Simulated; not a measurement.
Consider the redistribution: `[ZnH][Br]` + `F[CH2][GaH][SH]` → `[F][Zn][Br]` + `[CH3][GaH][SH]`.

Gas-phase electronic energies from the program, PBE0-D4/def2-TZVP geometries. CCSD(T)/CBS adds triple-zeta CCSD(T) − MP2 to the extrapolated MP2 energy (def2 sets, frozen cores). Functionals use def2-TZVPP. For Br, Ga outer-core shells are correlated without core-valence functions, which leaves a few kJ/mol of doubt a bond. Scalar relativity is left out up to krypton. Each species was taken in one conformer, which may not be the lowest.

CCSD(T)/CBS gives -181.5 kJ/mol.

Task: Another level gave -153.3 kJ/mol. Which?
A. CCSD(T)/def2-TZVPP
B. PBE0-D4/def2-TZVPP
C. PBE-D4/def2-TZVPP
D. SCS-MP2/def2-TZVPP

Result: C. PBE-D4 -153.3, CCSD(T)/def2-TZVPP -168.8, PBE0-D4 -158.9, SCS-MP2/def2-TZVPP -175.4 kJ/mol.

Largest T1 diagnostic among the species: 0.014.

From PBE to PBE0 (25 % exact exchange), in def2-TZVPP and without D4, ΔE moves by −5.4 kJ/mol.

Wall-clock times of runs on species here: PBE0-D4/def2-TZVP vibrational analysis (2 runs), 23 s to 2 min each. They ran on 2 to 4 threads of Arm Neoverse V1 (where recorded). Some shared hosts; development build.
